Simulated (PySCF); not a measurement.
Here is a job for PySCF.
```python
from pyscf import gto, scf, dft

mol = gto.Mole()
mol.atom = '''
    O     1.156235   -0.013127    0.009834
    C    -0.024571    0.191522    0.000459
    O    -1.115481   -0.304529   -0.010595
    H    -0.178603    1.392118    0.003334
'''
mol.basis = 'def2-svp'
mol.charge = 0
mol.spin = 1
mol.verbose = 4
mol.build()

mf = dft.UKS(mol)
mf.xc = 'wb97x'
mf.kernel()
```

### Question
What does this run give for the nuclear repulsion energy, total energy, HOMO energy, <S^2>?

### Answer

```yaml
nuclear_repulsion_energy: 64.1671 Eh
total_energy: -188.8786 Eh
HOMO energy: -11.30 eV
"<S^2>": 0.757
```

These values belong to the state on which the SCF converged, which isn't shown to be the lowest.
